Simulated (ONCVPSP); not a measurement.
## radium, ONCV: configuration errors across variants

ONCVPSP 4.0.1 input, shortened (lines: element, Z, core and valence counts, functional; n l f; lmax; l rc ep ncon nbas qcut; lloc lpopt rc5 dvloc0; l nproj debl; icmod fcfact rcfact), PBE, scalar-relativistic:

```
  Ra 88.00   13    3        4      upf
    1    0    2.00
    2    0    2.00
    2    1    6.00
    3    0    2.00
    3    1    6.00
    3    2   10.00
    4    0    2.00
    4    1    6.00
    4    2   10.00
    4    3   14.00
    5    0    2.00
    5    1    6.00
    5    2   10.00
    6    0    2.00
    6    1    6.00
    7    0    2.00
    2
    0    2.40    0.00    3    6    4.50
    1    3.00    0.00    3    8    3.80
    2    3.25    0.25    4    9    3.30
    4    4    1.90   -1.00
    0    2    0.30
    1    2    3.50
    2    2    0.50
    3    4.50    1.75
```

In the d channel the program set the typed energies aside and used 0.050, 0.550 Ha.

All-electron excitation energies from the reference (eV): (1) 6s2 6p6 7s1 5.446; (2) 6s2 6p6 7s0 15.593; (3) 6s2 6p6 7s1.5 2.169; (4) 6s2 6p6 7s0 7p1 8.505.

1 further variants failed, have other tests or too few solved ones, and are left out.

A true bound ghost makes a file unfit for plane-wave use even where its test errors are small: the radial tests pick states by their node count and pass the ghost by.

Errors AE − PS in meV (a dash: test not solved or not reliable):

| change | (1) | (2) | (3) | (4) | bound ghosts | GHOST(+) flags above zero |
| --- | --- | --- | --- | --- | --- | --- |
| base | -12 | -97 | -2.1 | -23 | none | s |
| p: nproj 3 | -12 | -97 | -2.1 | -26 | none | s, p |
| core correction Teter function, fcfact 4.5, rcfact 1.28 | -0.7 | -0.3 | -0.3 | +33 | none | s |
| local potential polynomial inside 1.90 bohr (lpopt 4, dvloc0 4 Ha) | -11 | -82 | -1.9 | – | p | none |
| s: qcut 2.8 | -13 | -103 | -2.2 | -27 | none | s |
| d: rc 2.4, qcut 4.5, nproj 0; local potential the d channel | -12 | -97 | -2.1 | -16 | none | s |

(1) Give the same row for: s: qcut 3.4; p: qcut 2.9; d: qcut 2.5.

Results:

(1) -13, -102, -2.2, -22; bound ghosts: none; GHOST(+) flags above zero: s.

Run times: 7 timed runs behind this needed 3.5 to 4.4 s of wall time each (median 4 s), on one thread (processor not recorded).
